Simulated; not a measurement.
Reactions of CH5O4V, SMILES `C[O][V](=[O])([OH])[OH]`.

Calculated with an electronic-structure code (gas phase, PBE0-D4/def2-TZVP geometries, no zero-point term in ΔE). CCSD(T)/CBS adds triple-zeta CCSD(T) − MP2 to the extrapolated MP2 energy (def2 sets, frozen cores). This one scheme is used for every species. Triplets are unrestricted, without spin–orbit coupling. For Ge, V outer-core shells are correlated without core-valence functions, which leaves a few kJ/mol of doubt a bond. Scalar relativity is left out up to krypton. Each species was taken in one conformer, which may not be the lowest.

(1) Order these by ΔE at CCSD(T)/CBS, lowest first. (Estimate.)
A. `C[O][V](=[O])([OH])[OH]` → `[CH2]` (triplet) + `[O]=[V]([OH])([OH])[OH]`
B. `C[O][V](=[O])([OH])[OH]` + NH₃ → `[NH2][V](=[O])([OH])[OH]` + CH₃OH
C. `C[O][V](=[O])([OH])[OH]` + `[SiH3]B(Cl)Cl` → `[O]=[V]([OH])([OH])[Cl]` + `COB([SiH3])Cl`
D. `C[O][V](=[O])([OH])[OH]` + H–F → `[O]=[V]([OH])([OH])[F]` + CH₃OH
E. `C[O][V](=[O])([OH])[OH]` + CH₄ → `[CH3][V](=[O])([OH])[OH]` + CH₃OH
F. `C[O][V](=[O])([OH])[OH]` + `OC([SiH3])S` → `CSC(O)[SiH3]` + `[O]=[V]([OH])([OH])[OH]`
G. `C[O][V](=[O])([OH])[OH]` + `C[O][GeH]([OH])[F]` → `C[O][GeH]([F])[O]C` + `[O]=[V]([OH])([OH])[OH]`
H. `C[O][V](=[O])([OH])[OH]` + `[CH3][Zn][F]` → `[CH3][V](=[O])([OH])[OH]` + `C[O][Zn][F]`

Largest T1 diagnostic: 0.033, for `[NH2][V](=[O])([OH])[OH]`, so its coupled-cluster energy is less sure.

Answers

(1) C (-18.3 kcal/mol), F (-12.2 kcal/mol), D (-3.3 kcal/mol), G (+2.2 kcal/mol), B (+16.9 kcal/mol), H (+28.9 kcal/mol), E (+36.0 kcal/mol), A (+92.3 kcal/mol).

Wall times of runs on species here (2 to 13 atoms): PBE0-D4/def2-TZVP relaxation (19 runs), 0.76 s to 6.3 min each on 2 to 4 threads, plus one NVIDIA H100 GPU for 3 of the runs; PBE0-D4/def2-TZVP vibrational analysis (14 runs), 1.2 s to 3.2 min each on 2 to 4 threads, plus one NVIDIA H100 GPU for one of the runs. They ran on various AMD EPYC, Arm Neoverse and Intel Xeon processors (where recorded). Some hosts and some GPUs were shared with other jobs. The program was a development build.
